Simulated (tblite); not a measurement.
All values are computed: GFN2-xTB (tblite) harmonic vibrations without scaling, gas phase. The method is semi-empirical: single wavenumbers can be off by several per cent or more. Modes of hydrogen on silicon can be 10 to 20 % off. One conformer each. Thermal functions are those of the rigid rotor and harmonic oscillator, without mixing of conformers.

Question: Order these by their ideal-gas entropy at 298.15 K and 1 bar, highest first (cal/(mol K)).
A. `CP(C)(=O)c1cccs1`
B. `C[C@@]1(S(=O)(=O)[O-])C[C@H]1C(F)(F)F`
C. `CN1CC[Si@@]1(N)CCN`
D. `C=C[C@@H]1[SiH2]SCS[C@@H]1F`
E. `C=C(C1CC1)[C@H]1CN1`
F. `C=C(C)[P-]c1ccncc1`
G. `C(F)(F)(C(P=C(C)C)(F)F)F`

Answer: G (113.4), B (112.4), C (109.6), D (103.8), A (101.7), F (100.2), E (88.3).

```json
{"SMILES": "CC(C)=PC(F)(F)C(F)(F)F", "atoms": "17", "mass (u)": "192.01", "symmetry number": "1", "modes under 300 cm⁻¹": "11", "ZPE (kcal/mol)": "66.1", "S translation (cal/(mol K))": "41.7", "S rotation": "30.6", "S vibration": "41.1", "S": "113.4", "Cp": "45.6"}
{"SMILES": "C[C@@]1(S(=O)(=O)[O-])C[C@H]1C(F)(F)F", "atoms": "18", "mass (u)": "203.00", "symmetry number": "1", "modes under 300 cm⁻¹": "10", "ZPE (kcal/mol)": "71.0", "S translation (cal/(mol K))": "41.9", "S rotation": "31.0", "S vibration": "39.6", "S": "112.4", "Cp": "45.8"}
{"SMILES": "CN1CC[Si@@]1(N)CCN", "atoms": "24", "mass (u)": "145.10", "symmetry number": "1", "modes under 300 cm⁻¹": "11", "ZPE (kcal/mol)": "129.1", "S translation (cal/(mol K))": "40.9", "S rotation": "29.7", "S vibration": "39.0", "S": "109.6", "Cp": "46.5"}
{"SMILES": "C=C[C@@H]1[SiH2]SCS[C@@H]1F", "atoms": "18", "mass (u)": "179.99", "symmetry number": "1", "modes under 300 cm⁻¹": "8", "ZPE (kcal/mol)": "78.7", "S translation (cal/(mol K))": "41.5", "S rotation": "30.4", "S vibration": "31.8", "S": "103.8", "Cp": "42.8"}
{"SMILES": "CP(C)(=O)c1cccs1", "atoms": "18", "mass (u)": "160.01", "symmetry number": "1", "modes under 300 cm⁻¹": "8", "ZPE (kcal/mol)": "83.7", "S translation (cal/(mol K))": "41.1", "S rotation": "29.8", "S vibration": "30.8", "S": "101.7", "Cp": "40.6"}
{"SMILES": "C=C(C)[P-]c1ccncc1", "atoms": "19", "mass (u)": "150.05", "symmetry number": "1", "modes under 300 cm⁻¹": "7", "ZPE (kcal/mol)": "90.5", "S translation (cal/(mol K))": "41.0", "S rotation": "30.0", "S vibration": "29.2", "S": "100.2", "Cp": "39.6"}
{"SMILES": "C=C(C1CC1)[C@H]1CN1", "atoms": "19", "mass (u)": "109.09", "symmetry number": "1", "modes under 300 cm⁻¹": "5", "ZPE (kcal/mol)": "102.3", "S translation (cal/(mol K))": "40.0", "S rotation": "28.2", "S vibration": "20.1", "S": "88.3", "Cp": "32.4"}
```

Entropies and Cp are for 298.15 K and 1 bar.

Run times: 5 of the runs behind this (GFN2-xTB harmonic vibrations; inputs of 18 to 24 atoms) needed 0.63 to 2 s of wall time each (median 0.79 s), on one thread of various Arm Neoverse and Intel Xeon processors. The hosts were shared, so the times are rough.
